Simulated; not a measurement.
# A basis-limit estimate, worked out

An elementary step of C$_{3}$H$_{16}$AlNSi$_{2}$, closed shell (C₃H₉Al ([CH3][Al]([CH3])[CH3]) + Si₂NH₇ ([SiH3][NH][SiH3]) → C₂H₁₂AlNSi₂ ([CH3][Al]([CH3])[N]([SiH3])[SiH3]) + CH₄; Al–C, H–N broken or loosened, Al–N, C–H formed or tightened). “Start” and “end” are the PBE0-D4/def2-TZVP structures reached by relaxing down either side of its saddle point, with the molecules still in contact.

Computed with an electronic-structure code (basis: def2-TZVPP and def2-QZVPP); correlated methods freeze the cores.

Energies in eV:

| quantity | end | start |
| --- | --- | --- |
| Hartree–Fock, triple zeta (X = 3) | -27139.30184 | -27138.48167 |
| Hartree–Fock, quadruple zeta (X = 4) | -27140.25127 | -27139.41825 |
| MP2 correlation, X = 3 | -30.18138 | -30.36588 |
| MP2 correlation, X = 4 | -32.17778 | -32.37360 |
| CCSD(T) correlation, X = 3 | -34.02084 | -34.22869 |

Question: Work out the step energy at the basis limit: extrapolate Hartree–Fock as E(X) = E∞ + A exp(−7.88 √X) and the MP2 correlation as E(X) = E∞ + B X^−2.97 (the exponents that Neese and Valeev fitted for def2-TZVPP and QZVPP), then add CCSD(T) − MP2 in triple zeta.

Answer: Each step is linear, so take the differences first (end − start): Hartree–Fock -0.82017 (X = 3) and -0.83302 (X = 4); MP2 correlation 0.18450 and 0.19582; CCSD(T) correlation 0.20785.
Two points give E∞ = E(4) + w [E(4) − E(3)], with w = 1/(exp(7.88 (2 − √3)) − 1) = 0.1377 for Hartree–Fock and w = 1/((4/3)^2.97 − 1) = 0.7407 for the correlation.
Hartree–Fock: -0.83302 + 0.1377 × (-0.01285) = -0.8348 eV.
MP2 correlation: 0.19582 + 0.7407 × 0.01132 = 0.2042 eV.
CCSD(T) − MP2: 0.20785 − 0.18450 = 0.0234 eV.
Sum: -0.8348 + 0.2042 + 0.0234 = -0.6072 eV, or -14.00 kcal/mol. Plain CCSD(T) in triple zeta gives -0.6123 eV, so the larger basis shifts the result by 0.0051 eV.

T1 diagnostic: at most 0.011.

The step is the kind of exchange with an N–H group that builds nitride films in atomic layer and chemical vapour deposition. Here a small cluster stands in for the surface site.

Labels in which every atom is bracketed show which atoms are joined, not bond orders.

For scale, one of the runs: CCSD(T)/def2-TZVPP, 474 basis functions, launched by `dft run in.yaml --threads 4 --pin off --events-out ev --progress --plain --max-ram 63488MiB --backend cuda --devices 0, --max-vram 37GiB`. Hardware: 4 CPU threads of an AMD EPYC 7R13 and a share of one NVIDIA H100, shared host. Wall time 28 s; peak host memory 1.3 GiB.
